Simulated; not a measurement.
Results of a calculation; reference values are marked as such.
All-electron atom: Ta+ in [Kr] 4d10 4f14 5s2 5p4 5d3 6s1 7s2 (not the ground configuration). Level of theory: scalar-relativistic Kohn-Sham, PBE, spin-polarised, spherical densities, point nucleus; open shells are filled with parallel spins first (spin-orbit coupling, left out, can overturn this in heavy ions) (a radial shooting solver on a logarithmic mesh with Libxc functionals).

Local quantities along the radius. ELF = 1/(1 + alpha^2) is the electron localisation function; alpha = (tau - tau_W)/tau_unif compares the Pauli kinetic energy density with that of the uniform gas (summed over spins). tau is taken from the large components.

r (bohr)	ELF	alpha
0.001546	0.999	0.02576
0.001814	0.999	0.02729
0.002129	0.999	0.02929
0.002518	0.999	0.03204
0.002955	0.999	0.03549
0.003468	0.998	0.04007
0.004069	0.998	0.04622
0.004775	0.997	0.05463
0.005604	0.996	0.06639
0.006629	0.993	0.08427
0.007779	0.988	0.1096
0.009129	0.978	0.1483
0.01071	0.958	0.2088
0.01257	0.915	0.3057
0.01487	0.819	0.4708
0.01745	0.663	0.7136
0.02048	0.483	1.035
0.02403	0.360	1.333
0.0282	0.332	1.419
0.03336	0.405	1.212
0.03915	0.544	0.9151
0.04595	0.676	0.6929
0.05392	0.740	0.5934
0.06327	0.721	0.6223
0.07485	0.598	0.8207
0.08784	0.425	1.164
0.1031	0.344	1.382
0.121	0.424	1.166
0.142	0.600	0.8160
0.1666	0.715	0.6316
0.1971	0.694	0.6648
0.2312	0.497	1.007
0.2714	0.281	1.600
0.3185	0.316	1.471
0.3737	0.550	0.9040
0.4421	0.701	0.6536
0.5188	0.696	0.6614
0.6088	0.584	0.8443
0.7144	0.422	1.171
0.8384	0.340	1.393
0.9918	0.393	1.242
1.164	0.489	1.023
1.366	0.508	0.9833
1.603	0.445	1.117
1.881	0.381	1.275
2.225	0.375	1.291
2.611	0.363	1.324
3.064	0.130	2.587
3.596	0.022	6.647
4.22	0.053	4.226
4.952	0.661	0.7169
5.858	0.989	0.1038
6.874	1.000	0.02229
8.067	1.000	0.006355
9.466	1.000	0.002085
11.11	1.000	0.0007478
13.14	1.000	0.0002771
15.42	1.000	0.0001114

On this mesh the ELF has minima near r = 0.028, 0.10, 0.27, 0.84, 3.6 bohr, which separate the shells, and maxima near 0.054 (0.74), 0.17 (0.71), 0.44 (0.70), 1.4 (0.51).

Self-consistent cycle (total energy in hartree, residual of the potential): 1: -15590.82499, 1e+01; 2: -15599.43617, 4e+00; 3: -15600.80423, 9e-01; 4: -15600.73493, 7e-01; 5: -15600.79171, 2e-01; 6: -15600.80018, 7e-02; 7: -15600.80090, 2e-02; 8: -15600.80102, 3e-03; 9: -15600.80102, 5e-05; 10: -15600.80102, 2e-05; 11: -15600.80102, 2e-05; 12: -15600.80102, 1e-06; 13: -15600.80102, 5e-07; 14: -15600.80102, 8e-08; 15: -15600.80102, 3e-08; 16: -15600.80102, 7e-09.

Timing: the run behind this took 0.49 s on one thread of Arm Neoverse N1. The host was shared with other jobs, which can slow a run.
